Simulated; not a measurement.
Consider the ligand exchange at the Al–N bond: `C[NH][AlH][OH]` + `FBS` → `[OH][AlH][S]BF` + CH₃NH₂.

Computed with an electronic-structure code on PBE0-D4/def2-TZVP structures; ΔE is electronic, products minus reactants. CCSD(T)/CBS adds triple-zeta CCSD(T) − MP2 to the extrapolated MP2 energy (def2 sets, frozen cores). This one scheme is used for every species. Functionals use def2-TZVPP. HSE06 is defined as in plane-wave codes. One conformer a species, not always the lowest. Close contacts that the SMILES don't draw, and that count in the energies: F···Al 2.04 Å in `[OH][AlH][S]BF`.

Question: Is it downhill or uphill in electronic energy at CCSD(T)/CBS, and by how much? (Best estimate.)

Answer: the program gave: Downhill: ΔE = -38.8 kJ/mol.

Question: What do these levels give: HSE06-D4, BHLYP-D4, r2SCAN0, CCSD(T)/def2-SVP, HF/def2-TZVPP, SCS-MP2/def2-TZVPP? (Estimate.)

Answer: the program gave: HSE06-D4 -37.9, BHLYP-D4 -28.8, r2SCAN0 -38.8, CCSD(T)/def2-SVP -36.1, HF/def2-TZVPP -20.7, SCS-MP2/def2-TZVPP -32.3 kJ/mol.

Question: What do rigid-rotor, harmonic-oscillator terms from PBE0-D4/def2-TZVP frequencies (298.15 K, 1 bar) make of the CCSD(T)/CBS value? (Estimate.)

Answer: Computed: ΔZPE = +8.1 kJ/mol, ΔH = -30.8 kJ/mol, ΔS = -14 J/(mol·K), ΔG = -26.5 kJ/mol.

Largest T1 diagnostic among the species: 0.014.

Leaving LDA and LC-ωPBE aside and taking each functional with its dispersion term where it has one, the values, not all of them listed here, spread over 18.0 kJ/mol, from PBE-QIDH to BLYP-D4. In def2-TZVPP, CCSD(T) changes the Hartree–Fock value by −13.8 kJ/mol (the triples alone add −3.4 kJ/mol) and MP2 changes it by −17.2 kJ/mol.

Wall-clock times of runs on species here (5 to 10 atoms): BLYP-D4/def2-TZVPP single point (4 runs), 0.55 to 3.5 s each; PBE0-D4/def2-TZVPP single point (4 runs), 0.65 to 4.5 s each; PBE0-D4/def2-TZVP relaxation (4 runs), 3.8 to 62 s each; PBE0-D4/def2-TZVP vibrational analysis (4 runs), 15 s to 2.9 min each. They ran on 2 threads of Arm Neoverse V1 or Arm Neoverse V2 (where recorded). Some hosts were shared, and the program was a development build.
